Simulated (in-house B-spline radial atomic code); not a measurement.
# Lr⁺: [Rn] (5f5/2)6 (5f7/2)7 7s2 (8d5/2)1 (an excited or competing configuration)

Level of theory: Dirac-Hartree-Fock, average of the jj configuration, Fermi nucleus of rms radius 5.94651 fm; calculated with an all-electron radial atomic-structure program (B-spline basis).

Z_r = [3n² - l(l+1)]/(2<r>); Z_e = n√(-2ε); the last column is Slater's effective charge. Values are occupation-weighted means over j. An effective charge above Z reflects the relativistic contraction of the inner shells.

| shell | electrons | ε (eV) | <r> (bohr) | Z_r | Z_e | Slater |
| --- | --- | --- | --- | --- | --- | --- |
| 1s | 2 | -154210 | 0.01143 | 131.22 | 106.46 | 102.70 |
| 2s | 2 | -30357 | 0.04703 | 127.58 | 94.47 | 98.85 |
| 2p | 6 | -24821 | 0.04527 | 110.46 | 85.42 | 98.85 |
| 3s | 2 | -8042.3 | 0.1233 | 109.52 | 72.94 | 91.75 |
| 3p | 6 | -6501.5 | 0.129 | 96.89 | 65.58 | 91.75 |
| 3d | 10 | -5081.7 | 0.1203 | 87.32 | 57.98 | 81.85 |
| 4s | 2 | -2245.6 | 0.2655 | 90.40 | 51.39 | 75.25 |
| 4p | 6 | -1730.2 | 0.2879 | 79.89 | 45.11 | 75.25 |
| 4d | 10 | -1198.9 | 0.3005 | 69.88 | 37.55 | 63.85 |
| 4f | 14 | -717.29 | 0.2897 | 62.14 | 29.04 | 52.45 |
| 5s | 2 | -561.38 | 0.5396 | 69.49 | 32.12 | 45.35 |
| 5p | 6 | -390.33 | 0.6076 | 60.07 | 26.78 | 45.35 |
| 5d | 10 | -204.44 | 0.7059 | 48.88 | 19.38 | 31.85 |
| 6s | 2 | -104.51 | 1.174 | 46.02 | 16.63 | 14.20 |
| 6p | 6 | -58.71 | 1.45 | 36.55 | 12.46 | 14.20 |
| 5f | 13 | -42.556 | 0.9484 | 33.21 | 8.84 | 20.80 |
| 7s | 2 | -19.627 | 2.975 | 24.71 | 8.41 | 4.85 |
| 8d | 1 | -2.7428 | 13.6 | 6.84 | 3.59 | 2.00 |

The least bound orbital is 8d5/2 at -2.743 eV, and it is also the most diffuse (<r> = 13.6 bohr). The part-filled 5f shell lies below the filled 7s shell in orbital energy.

For the 1s electron the small component carries 16.7 % of the norm, the zero-frequency Breit interaction raises the level by 766.1 eV, self-energy by 565.1 eV, and vacuum polarisation lowers it by 169.1 eV.

The run behind this took 1.8 s (wall time) on one thread (processor not recorded).
